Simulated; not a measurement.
Values are calculated unless marked as measured or tabulated.
All-electron atom: Pa V in [Rn] 6d1 (not the ground configuration).

Level of theory: scalar-relativistic Kohn-Sham, PBEsol, spin-polarised, spherical densities, point nucleus; open shells are filled with parallel spins first (spin-orbit coupling, left out, can overturn this in heavy ions) (a radial shooting solver on a logarithmic mesh with Libxc functionals).

Energy parts (eV):
part                       energy
total                  -740054.18
kinetic                 867494.38
electron-nucleus      -1867420.06
Hartree                 272239.56
exchange-correlation    -12368.05

Orbitals (lengths in bohr, moments of r in powers of bohr; r(90%) holds 90 % of the orbital's charge):
orbital	occ.	eigenvalue (eV)	<r^2>	<r^4>	<1/r>	r(90%)
1s down	1	-113061.4	0.0002695	2.070e-07	120.6	0.0256
1s up	1	-113061.4	0.0002695	2.070e-07	120.6	0.0256
2s up	1	-21086.93	0.004035	0.00002852	28.40	0.0909
2s down	1	-21086.90	0.004035	0.00002852	28.40	0.0909
2p up	3	-17581.83	0.003592	0.00002575	23.81	0.0885
2p down	3	-17581.81	0.003592	0.00002575	23.81	0.0885
3s up	1	-5336.602	0.02585	0.001008	10.47	0.221
3s down	1	-5336.591	0.02585	0.001008	10.47	0.221
3p up	3	-4361.423	0.02764	0.001195	9.179	0.231
3p down	3	-4361.411	0.02764	0.001195	9.179	0.231
3d up	5	-3503.565	0.02299	0.0009214	8.529	0.217
3d down	5	-3503.546	0.02299	0.0009214	8.529	0.217
4s up	1	-1382.190	0.1198	0.02052	4.565	0.466
4s down	1	-1382.168	0.1198	0.02052	4.565	0.466
4p up	3	-1063.619	0.1396	0.02844	4.022	0.506
4p down	3	-1063.598	0.1396	0.02844	4.022	0.506
4d up	5	-739.0379	0.1527	0.03594	3.633	0.539
4d down	5	-739.0128	0.1527	0.03594	3.633	0.539
4f up	7	-393.2118	0.1538	0.04245	3.288	0.562
4f down	7	-393.1849	0.1538	0.04245	3.288	0.562
5s up	1	-338.4863	0.5177	0.3754	2.050	0.960
5s down	1	-338.4128	0.5177	0.3755	2.050	0.961
5p up	3	-240.3904	0.6574	0.6162	1.772	1.09
5p down	3	-240.3231	0.6574	0.6162	1.772	1.09
5d up	5	-135.9326	0.9155	1.260	1.470	1.31
5d down	5	-135.8677	0.9148	1.256	1.471	1.31
6s up	1	-84.9307	2.380	7.948	0.9018	2.06
6s down	1	-84.6011	2.363	7.826	0.9056	2.05
6p up	3	-59.5697	3.378	16.20	0.7429	2.47
6p down	3	-58.9926	3.347	15.92	0.7476	2.46
6d up	1	-34.1313	6.025	53.07	0.5487	3.33
6d down	0	-33.2907	6.015	53.06	0.5505	3.34

The highest occupied level is 6d up at -34.131 eV. Spin moment in Bohr magnetons: 1. Summed over all electrons, <r^2> = 50.31 bohr^2, which gives a Langevin (diamagnetic) susceptibility term of -39.8 x 10^-6 cm^3/mol.

Run on one thread of a shared host, so times are rough (Arm Neoverse V2): 0.34 s of CPU time, 0.34 s wall, 15 iterations on 2516 mesh points.
